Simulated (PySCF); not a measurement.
# Two-component Hartree-Fock for Ac⁶²⁺ (actinium, charge +62)

Start: [Ar] 3d9; 3d3/2 filled at m_j = -3/2, -1/2, +1/2, +3/2; 3d5/2 filled at m_j = -3/2, -1/2, +1/2, +3/2, +5/2. Calculated with PySCF 2.14 in an uncontracted even-tempered set (15 s from 20 bohr⁻², ratio 2.8; 13 p from 26 bohr⁻², ratio 2.8; 8 d from 26 bohr⁻², ratio 2.8; 3 f from 93 bohr⁻², ratio 3): generalised Hartree-Fock with the X2C-1e Hamiltonian and a Gaussian nucleus; one run each with spin-orbit coupling (SO) switched off, then screened by Boettger's factors.

```json
{"spinor shell": "1s1/2", "electrons": "2", "ε, spin-free (eV)": "-111424.9", "ε, screened SO (eV)": "-111362.8", "weight of nominal j (screened SO)": "1.000", "rms radius, screened SO (bohr)": "0.0161"}
{"spinor shell": "2s1/2", "electrons": "2", "ε, spin-free (eV)": "-23908.8", "ε, screened SO (eV)": "-23889.3", "weight of nominal j (screened SO)": "1.000", "rms radius, screened SO (bohr)": "0.0648"}
{"spinor shell": "2p1/2", "electrons": "2", "ε, spin-free (eV)": "-20756.2", "ε, screened SO (eV)": "-23157.9", "weight of nominal j (screened SO)": "1.000", "rms radius, screened SO (bohr)": "0.0544"}
{"spinor shell": "2p3/2", "electrons": "4", "ε, spin-free (eV)": "-20756.2", "ε, screened SO (eV)": "-19879.4", "weight of nominal j (screened SO)": "1.000", "rms radius, screened SO (bohr)": "0.0635"}
{"spinor shell": "3s1/2", "electrons": "2", "ε, spin-free (eV)": "-8704.2", "ε, screened SO (eV)": "-8698.6", "weight of nominal j (screened SO)": "1.000", "rms radius, screened SO (bohr)": "0.162"}
{"spinor shell": "3p1/2", "electrons": "2", "ε, spin-free (eV)": "-7793.6", "ε, screened SO (eV)": "-8383.6", "weight of nominal j (screened SO)": "1.000", "rms radius, screened SO (bohr)": "0.154"}
{"spinor shell": "3p3/2", "electrons": "4", "ε, spin-free (eV)": "-7793.6", "ε, screened SO (eV)": "-7572.5", "weight of nominal j (screened SO)": "1.000", "rms radius, screened SO (bohr)": "0.171"}
{"spinor shell": "3d3/2", "electrons": "4", "ε, spin-free (eV)": "-7005.7", "ε, screened SO (eV)": "-7105.8", "weight of nominal j (screened SO)": "0.999", "rms radius, screened SO (bohr)": "0.147"}
{"spinor shell": "3d5/2", "electrons": "5", "ε, spin-free (eV)": "-7005.7", "ε, screened SO (eV)": "-6936.4", "weight of nominal j (screened SO)": "0.999", "rms radius, screened SO (bohr)": "0.151"}
```

| quantity | spin-free | screened SO |
| --- | --- | --- |
| E (hartree) | -22229.97339 | -22296.25440 |
| M_J | 5/2 | 5/2 |
| ⟨J²⟩ | 8.750 | 8.750 |
| ⟨L²⟩ | 6.000 | 6.143 |
| ⟨S²⟩ | 0.750 | 0.893 |

Each row is a mean over spinors that exchange with the open shell spreads, by up to 33.372 eV (3p3/2).

Breit and QED terms are absent; they matter most for the inner s and p1/2 levels.

Densities and radii are taken from the X2C orbitals without a picture-change correction, which distorts them close to the nucleus.

Without spin-orbit coupling the j labels of p, d and f shells carry no meaning; the spin-free column gives the mean over the occupied spinors of each nl shell.
